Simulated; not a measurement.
Relaxing a trial structure of CH6AlMgSi

The starting geometry of this gas-phase doublet was optimised with GFN2-xTB.

```
atom    x (Å)    y (Å)    z (Å)
   C  -0.9646  -0.7126   0.0710
  Al   0.6218   0.1839  -0.7513
  Mg   2.9521   1.4045  -1.7409
  Si   2.8411  -0.9092  -0.8273
   H  -1.3162  -0.1649   0.9599
   H  -0.7943  -1.7487   0.4022
   H  -1.8238  -0.7541  -0.6147
   H   0.5153   0.5383  -2.3624
   H   1.0107   1.5979   0.0139
   H   3.5152  -0.5404   0.5244
```

Q: Predict what becomes of its bonds when it is optimised with r2SCAN-D4/def2-SVP.

A: New bonds form, giving a structure with H8 bridging Mg3 and Al2, H9 bridging Al2 and Mg3, given below by its coordinates. Contacts that close: Mg3–H8 (2.66 → 1.99 Å), Mg3–H9 (2.62 → 2.02 Å).

The energy falls by 0.65 eV over 24 steps:

```tsv
step	E − E(last) (eV)
1	0.647
4	0.092
6	0.024
9	0.011
11	0.008
14	0.003
16	0.001
19	0.000
21	0.000
24	0.000
```

Final geometry (Å):

```xyz
10

C    -1.0550   -0.6849    0.0787
Al    0.6349   -0.0018   -0.6310
Mg    2.3761    1.4093   -1.9084
Si    3.0863   -0.6084   -0.5260
H    -1.0745   -0.6508    1.1810
H    -1.2232   -1.7335   -0.2192
H    -1.9132   -0.0951   -0.2861
H     0.8174    0.2332   -2.3166
H     1.0142    1.6623   -0.4431
H     3.8943   -0.6358    0.7455
```

No frequencies were run, so the end isn't proven a minimum. Open shells are spin-unrestricted. Run with an electronic-structure code, 7.6 min on 2 threads of Intel(R) Xeon(R) Processor @ 2.50GHz (Skylake/Cascade Lake), with other jobs on the host.
